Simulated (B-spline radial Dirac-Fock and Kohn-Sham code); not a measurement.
## Form factor and incoherent scattering function of Po⁸³⁺

System: Po⁸³⁺ in the configuration 1s1.

Calculated with a radial finite-basis atomic code, using Dirac-Fock orbitals of the configuration average with a finite nucleus. f₀ is the Fourier transform of the spherical electron density, S the Waller-Hartree incoherent function, and s = sin θ/λ.

| s (Å⁻¹) | f₀ | S |
| --- | --- | --- |
| 0 | 1.000 | 0.000 |
| 0.03 | 1.000 | 0.000 |
| 0.04 | 1.000 | 0.000 |
| 0.06 | 1.000 | 0.000 |
| 0.07 | 1.000 | 0.000 |
| 0.09 | 1.000 | 0.000 |
| 0.12 | 1.000 | 0.000 |
| 0.15 | 1.000 | 0.000 |
| 0.19 | 1.000 | 0.000 |
| 0.25 | 1.000 | 0.000 |
| 0.32 | 1.000 | 0.000 |
| 0.4 | 1.000 | 0.001 |
| 0.52 | 0.999 | 0.001 |
| 0.66 | 0.999 | 0.002 |
| 0.85 | 0.998 | 0.003 |
| 1.09 | 0.997 | 0.006 |
| 1.39 | 0.995 | 0.009 |
| 1.78 | 0.992 | 0.015 |
| 2.28 | 0.988 | 0.025 |
| 2.92 | 0.980 | 0.040 |
| 3.73 | 0.967 | 0.064 |
| 4.78 | 0.947 | 0.103 |
| 6.12 | 0.916 | 0.161 |

f₀ starts at the number of electrons, 1. The sum of ⟨r²⟩ over the electrons is 0.0003278 bohr².
